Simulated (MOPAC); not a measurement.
MOPAC input (PM7):

```
PM7 FORCE THERMO(298,298) PRECISE LET CHARGE=-1 GEO-OK AUX(PRECISION=9) THREADS=1
C4H5

C     1.54342218 1    0.02131398 1   -0.04449209 1
C     0.10384917 1    0.16860315 1    0.09240282 1
C    -1.01856049 1    0.76474224 1    0.47378725 1
C    -1.12958472 1   -0.58756151 1   -0.29382780 1
H     1.89966396 1   -0.90052357 1    0.43729200 1
H     1.84318363 1   -0.02245025 1   -1.10139256 1
H     2.06841841 1    0.86748235 1    0.41911521 1
H    -1.40581214 1   -1.48435586 1    0.22692324 1
H    -1.46237350 1   -0.60505019 1   -1.31396001 1
```

Output:

```
 *******************************************************************************
 **                                                                           **
 **                              MOPAC v23.2.5                                **
 **                                                                           **
 *******************************************************************************
 ** MOPAC's Digital Object Identifier: https://doi.org/10.5281/zenodo.6511958 **
 **                                                                           **
 ** Please cite the open-source release paper for use of this MOPAC version:  **
 ** J. E. Moussa and J. J. P. Stewart (2026)                                  **
 ** MOPAC: An open-source semiempirical molecular orbital program             **
 ** J. Open Source Softw., 11(119), 8025, https://doi.org/10.21105/joss.08025 **
 *******************************************************************************

                              PM7 CALCULATION RESULTS

 *******************************************************************************
 *  PM7        - The PM7 Hamiltonian to be used
 *  GEO-OK     - OVERRIDE INTERATOMIC DISTANCE AND OTHER SAFETY CHECKS
 *
 *
 *
 *                 CHARGE ON SYSTEM = -1
 *
 *
 *
 *  LET        - OVERRIDE SOME SAFETY CHECKS
 *  PRECISE    - TIGHTER CRITERIA TO BE USED
 *  FORCE      - FORCE CALCULATION SPECIFIED
 *  AUX        - OUTPUT AUXILIARY INFORMATION
 *  THERMO     - THERMODYNAMIC QUANTITIES TO BE CALCULATED
 *******************************************************************************
PM7 FORCE THERMO(298,298) PRECISE LET CHARGE=-1 GEO-OK AUX(PRECISION=9) THREADS=1
 C4H5

   ATOM   CHEMICAL          X               Y               Z
  NUMBER   SYMBOL      (ANGSTROMS)     (ANGSTROMS)     (ANGSTROMS)

     1       C          1.54342218  *   0.02131398  *  -0.04449209  *
     2       C          0.10384917  *   0.16860315  *   0.09240282  *
     3       C         -1.01856049  *   0.76474224  *   0.47378725  *
     4       C         -1.12958472  *  -0.58756151  *  -0.29382780  *
     5       H          1.89966396  *  -0.90052357  *   0.43729200  *
     6       H          1.84318363  *  -0.02245025  *  -1.10139256  *
     7       H          2.06841841  *   0.86748235  *   0.41911521  *
     8       H         -1.40581214  *  -1.48435586  *   0.22692324  *
     9       H         -1.46237350  *  -0.60505019  *  -1.31396001  *

          CARTESIAN COORDINATES

    NO.       ATOM           X           Y           Z

     1         C          1.5434      0.0213     -0.0445
     2         C          0.1038      0.1686      0.0924
     3         C         -1.0186      0.7647      0.4738
     4         C         -1.1296     -0.5876     -0.2938
     5         H          1.8997     -0.9005      0.4373
     6         H          1.8432     -0.0225     -1.1014
     7         H          2.0684      0.8675      0.4191
     8         H         -1.4058     -1.4844      0.2269
     9         H         -1.4624     -0.6051     -1.3140
[...]
 FORCE CONSTANT      2.0797

 VIBRATION         17   10A'         ATOM PAIR     ENERGY CONTRIBUTION    RADIAL
 FREQUENCY          2679.17         C 1 -- H 7         +58.7% ( 78.8%)     99.5%
 TRANSITION DIPOLE   0.2133         C 1 -- H 5         +20.2% ( 46.2%)     89.1%
 TRAVEL (Ang.)       0.2391         C 1 -- H 6         +20.2% ( 46.2%)     89.1%
 REDUCED MASS        0.4401         C 1 -- C 2          +0.9% (  9.6%)      1.2%
 EFFECTIVE MASS      1.4410
 FORCE CONSTANT      1.8614

 VIBRATION         18    8A"         ATOM PAIR     ENERGY CONTRIBUTION    RADIAL
 FREQUENCY          2724.67         C 4 -- H 8         +49.2% ( 72.4%)     98.7%
 TRANSITION DIPOLE   0.1800         C 4 -- H 9         +49.2% ( 72.4%)     98.7%
 TRAVEL (Ang.)       0.2219         C 3 -- C 4          +0.8% (  9.3%)      0.0%
 REDUCED MASS        0.5028         C 2 -- C 4          +0.8% (  9.3%)      0.0%
 EFFECTIVE MASS      1.4549
 FORCE CONSTANT      2.1990

 VIBRATION         19   11A'         ATOM PAIR     ENERGY CONTRIBUTION    RADIAL
 FREQUENCY          2761.19         C 1 -- H 7         +40.0% ( 61.4%)     97.1%
 TRANSITION DIPOLE   0.1238         C 1 -- H 6         +28.8% ( 52.1%)     95.7%
 TRAVEL (Ang.)       0.2724         C 1 -- H 5         +28.8% ( 52.1%)     95.7%
 REDUCED MASS        0.3292         C 2 -- C 3          +1.1% ( 10.3%)     98.1%
 EFFECTIVE MASS      1.2394
 FORCE CONSTANT      1.4786

 VIBRATION         20   12A'         ATOM PAIR     ENERGY CONTRIBUTION    RADIAL
 FREQUENCY          2791.15         C 4 -- H 9         +49.5% ( 69.1%)     96.9%
 TRANSITION DIPOLE   0.3061         C 4 -- H 8         +49.5% ( 69.1%)     96.9%
 TRAVEL (Ang.)       0.2236         C 3 -- C 4          +0.5% (  6.6%)     77.3%
 REDUCED MASS        0.4832         C 2 -- C 4          +0.4% (  6.4%)     83.9%
 EFFECTIVE MASS      1.1933
 FORCE CONSTANT      2.2180

 VIBRATION         21   13A'         ATOM PAIR     ENERGY CONTRIBUTION    RADIAL
 FREQUENCY          3152.24         C 2 -- C 3         +53.9% ( 98.9%)    100.0%
 TRANSITION DIPOLE   3.8809         C 1 -- C 2         +16.8% ( 55.2%)     89.3%
 TRAVEL (Ang.)       0.0603         C 2 -- C 4         +16.8% ( 55.2%)     27.7%
 REDUCED MASS        5.8772         C 3 -- C 4         +12.1% ( 46.9%)     32.4%
 EFFECTIVE MASS     11.8752
 FORCE CONSTANT     34.4081

      SYMMETRY NUMBER FOR POINT-GROUP Cs  =  1

          SYSTEM IS A GROUND STATE

 C4H5

          MOLECULE IS NOT LINEAR

          THERE ARE 21 GENUINE VIBRATIONS IN THIS SYSTEM
          THIS THERMODYNAMICS CALCULATION IS LIMITED TO
          MOLECULES WHICH HAVE NO INTERNAL ROTATIONS

                    CALCULATED THERMODYNAMIC PROPERTIES
                                          *
   TEMP. (K)   PARTITION FUNCTION   H.O.F.    ENTHALPY  HEAT CAPACITY ENTROPY
                                   KCAL/MOL   CAL/MOLE    CAL/K/MOL  CAL/K/MOL

 298.00  VIB.     0.6684D+01                  1247.9721     9.0823     7.9630
         ROT.     0.3015D+05                   888.2803     2.9808    23.4766
         INT.     0.2015D+06                  2136.2524    12.0631    31.4396
         TRA.     0.3739D+27                  1480.4672     4.9680    37.8280
         TOT.                       82.991    3616.7195    17.0311    69.2676

   *: NOTE: HEATS OF FORMATION ARE RELATIVE TO THE
            ELEMENTS IN THEIR STANDARD STATE AT 298K
              (=  Standard Enthalpy of Formation).

            Hvib:  Zero-point energy is not included.
                   frequencies of less than zero cm-1 are not included.
            Hrot = (3/2)RT
            Htra = (3/2)RT + pV = (5/2)RT

            Heat capacity is Cp, not Cv

          For more information, see: HTTP://OpenMOPAC.net/Manual/thermochemistry.html

           FORCE CONSTANT IN CARTESIAN COORDINATES (Millidynes/A)

    ATOM   CHEMICAL       X               Y               Z
   NUMBER   SYMBOL  FORCE CONSTANT  FORCE CONSTANT  FORCE CONSTANT

      1       C        8.224635        6.233670        5.967521
      2       C       36.258981        8.652743        1.780346
      3       C       27.594315        8.901001        0.455234
      4       C        4.073282        6.614484        5.693891
      5       H        1.250491        1.325723        2.815933
      6       H        1.250494        1.325699        2.815955
      7       H        1.249602        3.612100        0.577399
      8       H        0.681016        1.761159        3.028075
      9       H        0.681014        1.761130        3.028105

 **********************
 *                    *
 * JOB ENDED NORMALLY *
 *                    *
 **********************

 == MOPAC DONE ==
```

The dipole moment of an ion depends on the origin.
